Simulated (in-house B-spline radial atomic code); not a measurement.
Radial electron density of Ts II (Ts+), [Xe] 4f14 (5d3/2)4 (5d5/2)5 5f14 6s2 6p6 6d10 7s2 7p5. Method: Dirac-Hartree-Fock, average of the jj configuration, Fermi nucleus of rms radius 6.1289 fm. Calculated with a B-spline radial code for spherical atoms.

Columns: r (bohr), 4πr²n(r) (electrons per bohr), bar.

```
0.000171    13.66 ##
0.000216    18.82 ###
0.000272    25.24 #####
0.000344    33.45 ######
0.000434     43.5 ########
0.000548    55.84 ##########
0.000691    70.59 #############
0.000873    88.14 ################
  0.0011    108.1 ####################
 0.00139    130.7 ########################
 0.00175    154.4 ############################
 0.00221    178.4 #################################
  0.0028    200.5 #####################################
 0.00353      217 ########################################
 0.00445    225.6 #########################################
 0.00562    224.1 #########################################
 0.00709    213.1 #######################################
 0.00896    196.9 ####################################
  0.0113    184.7 ##################################
  0.0143    185.8 ##################################
   0.018    203.5 #####################################
  0.0227    228.1 ##########################################
  0.0287    239.2 ############################################
  0.0362    224.7 #########################################
  0.0457    202.4 #####################################
  0.0577    207.1 ######################################
  0.0728    237.4 ###########################################
  0.0919    240.7 ############################################
   0.116    197.8 ####################################
   0.146    174.3 ################################
   0.185    193.3 ###################################
   0.233    175.4 ################################
   0.294    112.1 ####################
   0.372    82.97 ###############
   0.469    83.49 ###############
   0.592    66.32 ############
   0.747    43.09 ########
   0.943    29.28 #####
    1.19    19.92 ####
     1.5    12.31 ##
     1.9     7.03 #
    2.39     3.87 #
    3.02     1.85 
    3.82   0.6822 
    4.82   0.1726 
    6.08   0.0257 
    7.67 0.001905 
    9.68 5.729e-05
```

On this grid the curve has 5 maxima, near 0.00445, 0.0287, 0.0919, 0.185, 0.469 bohr.

The 5d3/2 radial function P(r) = rR(r), positive near the nucleus, with its small component Q(r) (sign convention: Q ≈ (P' + κP/r)/2c):

```
r (bohr)         P           Q
 0.00221  0.001866    0.005284
 0.00353  0.005014     0.01158
 0.00562    0.0137     0.02434
 0.00896   0.03773      0.0483
  0.0143    0.1009     0.08708
  0.0227    0.2448      0.1329
  0.0362    0.5001      0.1529
  0.0577    0.7109     0.09171
  0.0919    0.3617    -0.03884
   0.146   -0.6768    -0.08468
   0.233   -0.7111     0.01628
   0.372     1.078     0.05605
   0.592     1.483    0.007552
   0.943    0.4285   -0.003595
     1.5   0.02877  -0.0003926
```

The calculation behind this took 3.3 s on one thread (processor not recorded).
